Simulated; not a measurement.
Intended: C3H6Cl (SMILES [CH2]CCCl), doublet, at a GFN2-xTB geometry, CCSD/STO-3G.

The program was given this input:
Input:
```yaml
crystal:
  periodic: [false, false, false]
  atoms:
    - {symbol: C, position_ang: [1.01004519, -0.59141257, 0.01804838]}
    - {symbol: C, position_ang: [2.39623104, -0.09879675, -0.00017113]}
    - {symbol: C, position_ang: [0.02437817, 0.59306770, -0.01533662]}
    - {symbol: H, position_ang: [0.81435877, -1.16953832, 0.92361527]}
    - {symbol: H, position_ang: [0.80953602, -1.21837179, -0.85418657]}
    - {symbol: Cl, position_ang: [-1.66354710, 0.01486371, -0.00038923]}
    - {symbol: H, position_ang: [2.86745217, 0.16131528, -0.92770128]}
    - {symbol: H, position_ang: [2.89985337, 0.14732831, 0.91380985]}
    - {symbol: H, position_ang: [0.15203642, 1.22921107, 0.85976434]}
    - {symbol: H, position_ang: [0.15313749, 1.18022195, -0.92392847]}
basis:
  gaussian:
    orbitals: STO-3G
magnetization: {spin_polarized: true, initial_magnetization: 1}
correlation: {method: MP2.5}
```

The log (banner, timings and long lists left out):

```
Error: YAML parse error: error: line 18 column 23: unknown variant `MP2.5`, expected one of mp2, rpa, ccsd, ccsd_t, bccd, bccd_t, ccsdt, ccsdt_q, ccsdt_q_b, ccsdtq, fci, sc_nevpt2, fic_nevpt4_sd, fic_mrcisd_q, fic_mrcisd_q_relaxed
  --> <input>:18:23
   |
16 |     orbitals: STO-3G
17 | magnetization: {spin_polarized: true, initial_magnetization: 1}
18 | correlation: {method: MP2.5}
   |                       ^ unknown variant `MP2.5`, expected one of mp2, rpa, ccsd, ccsd_t, bccd, bccd_t, ccsdt, ccsdt_q, ccsdt_q_b, ccsdtq, fci, sc_nevpt2, fic_nevpt4_sd, fic_mrcisd_q, fic_mrcisd_q_relaxed
```

Task: Why isn't this the intended calculation, and what should change?

Result: The input asks for MP2.5 (the mean of MP2 and MP3), a different method from the intended CCSD and not one that the program offers. The program stops before any SCF cycle: `Error: YAML parse error: error: line 18 column 23: unknown variant 'MP2.5', expected one of mp2, rpa, ccsd, ccsd_t, bccd, bccd_t, ccsdt, ccsdt_q, ccsdt_q_b, ccsdtq, fci, sc_nevpt2, fic_nevpt4_sd, fic_mrcisd_q, fic_mrcisd_q_relaxed`. Mend: ccsd.
```diff
 magnetization: {spin_polarized: true, initial_magnetization: 1}
-correlation: {method: MP2.5}
+correlation: {method: ccsd}
```
The mended run converges to -570.43606 Eh.
